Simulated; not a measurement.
Species: CH₃N, SMILES `C=N` (charge 0, multiplicity 3).

Question: Give a relaxed geometry from the program with B3LYP-D3(BJ)/def2-TZVP.

Answer: One answer among several that fit: the end point of this relaxation (other conformers can exist; outside a Z-matrix the atoms follow the SMILES, hydrogens last).
Bonds (Å): C1–N2 1.367, C1–H3 1.089, C1–H4 1.089, N2–H5 1.027. Bond angles (°): N2–C1–H3 116.9, N2–C1–H4 117.0, H3–C1–H4 116.4, C1–N2–H5 114.7.
